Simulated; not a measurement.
C9H9CuN2⁻, that is Cu(IH)Ph with one electron more. Total charge -1; doublet. Geometry PBE-D4/def2-SVP, that of the neutral singlet; atoms count from 1.

```xyz
21

Cu   -0.2737    0.2044    0.2800
C    -1.4827    1.0670    1.4665
N    -1.3001    1.4211    2.7753
C    -2.4102    2.0374    3.3316
C    -3.3520    2.0826    2.3353
N    -2.7616    1.4914    1.2292
H    -0.4245    1.2367    3.2651
H    -2.4465    2.3884    4.3668
H    -4.3708    2.4807    2.3312
H    -3.2078    1.3707    0.3200
C     0.9360   -0.6650   -0.9147
C     0.9602   -2.0759   -1.0702
C     1.8451   -2.7246   -1.9491
C     2.7515   -1.9749   -2.7157
C     2.7589   -0.5764   -2.5902
C     1.8674    0.0567   -1.7067
H     0.2638   -2.7024   -0.4857
H     1.8283   -3.8238   -2.0376
H     3.4476   -2.4772   -3.4065
H     3.4654    0.0250   -3.1864
H     1.9057    1.1580   -1.6381
```

The highest occupied level of the charge -1 doublet lies above zero (up to 2.69 eV). By energy differences it is unbound by 1.03 eV (vertical, against the charge 0 singlet, at PBE0-D4/def2-TZVP) and held by the finite basis.

**Question.** Estimate the Mulliken populations from the PBE0/def2-TZVP orbitals of the program.

**Answer.** 
```csv
atom,charge (e),spin (α − β),d electrons
Cu1,-0.65,0.06,9.80
C2,0.02,0.70,–
N3,-0.23,0.09,–
C4,-0.13,0.01,–
C5,-0.13,0.01,–
N6,-0.23,0.09,–
H7,0.21,-0.01,–
H8,0.09,0.00,–
H9,0.09,0.00,–
H10,0.21,-0.01,–
C11,0.26,0.01,–
C12,-0.21,0.00,–
C13,-0.13,0.00,–
C14,-0.12,0.00,–
C15,-0.13,0.00,–
C16,-0.21,-0.01,–
H17,0.07,0.03,–
H18,0.06,0.00,–
H19,0.06,0.00,–
H20,0.06,0.00,–
H21,0.07,0.03,–
```
Mulliken values depend strongly on the basis.

**Question.** Where does the spin sit?

**Answer.** Summed by element: Cu 0.06, C 0.72, N 0.19, H 0.03, of 1 unpaired in all. Largest on single atoms: C2 0.70, N3 0.09, N6 0.09.

**Question.** And the Mayer bond orders between heavy atoms (over 0.3)?

**Answer.** Cu1–C2 0.84 (1.90 Å); Cu1–C11 0.62 (1.91 Å); C2–N3 1.02 (1.37 Å); C2–N6 1.02 (1.37 Å); N3–C4 1.11 (1.39 Å); C4–C5 1.74 (1.37 Å); C5–N6 1.11 (1.39 Å); C11–C12 1.34 (1.42 Å); C11–C16 1.34 (1.42 Å); C12–C13 1.36 (1.41 Å); C13–C14 1.41 (1.40 Å); C14–C15 1.41 (1.40 Å); C15–C16 1.36 (1.41 Å).
